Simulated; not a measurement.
S II, configuration [Ne] 3s2 3p2.5 4p0.5 (fractional occupations, a model configuration). Calculated with a radial shooting solver on a logarithmic mesh with Libxc functionals: scalar-relativistic Kohn-Sham, exchange-only LDA, spin-unpolarised, spherical densities, finite nucleus; Fermi nuclear charge, rms radius 3.2611 fm.

Normalised radial functions P(r) = r R(r), r in bohr:

| r | 2p | 3p |
|---|---|---|
| 0.006223 | 0.0050 | 0.0015 |
| 0.008234 | 0.0085 | 0.0026 |
| 0.01089 | 0.0145 | 0.0044 |
| 0.0143 | 0.0243 | 0.0074 |
| 0.01892 | 0.0408 | 0.0124 |
| 0.02483 | 0.0668 | 0.0203 |
| 0.03286 | 0.1096 | 0.0333 |
| 0.04313 | 0.1740 | 0.0528 |
| 0.05707 | 0.2735 | 0.0828 |
| 0.07551 | 0.4165 | 0.1257 |
| 0.09911 | 0.6032 | 0.1810 |
| 0.1311 | 0.8398 | 0.2491 |
| 0.1721 | 1.0893 | 0.3163 |
| 0.2278 | 1.3160 | 0.3655 |
| 0.2989 | 1.4390 | 0.3639 |
| 0.3955 | 1.4011 | 0.2784 |
| 0.5233 | 1.1782 | 0.0887 |
| 0.6869 | 0.8378 | -0.1801 |
| 0.9089 | 0.4727 | -0.4823 |
| 1.193 | 0.2071 | -0.7082 |
| 1.579 | 0.0621 | -0.7810 |
| 2.072 | 0.0124 | -0.6726 |
| 2.741 | 0.0013 | -0.4451 |
| 3.627 | 0.0001 | -0.2186 |
| 4.761 | 0.0000 | -0.0783 |
| 6.3 | 0.0000 | -0.0176 |
| 8.269 | 0.0000 | -0.0024 |
| 10.94 | 0.0000 | -0.0001 |
| 14.36 | 0.0000 | 0.0000 |
| 19 | 0.0000 | 0.0000 |

2p: eigenvalue -170.37 eV, 0 radial nodes, <r> = 0.443 bohr, 90 % of the charge inside 0.739 bohr. 3p: eigenvalue -18.419 eV, 1 radial node at r = 0.577 bohr, <r> = 1.85 bohr, 90 % of the charge inside 2.86 bohr.

Timing: the run behind this took 0.06 s of wall time on one thread of Arm Neoverse V2. The host was shared, so the time is rough.
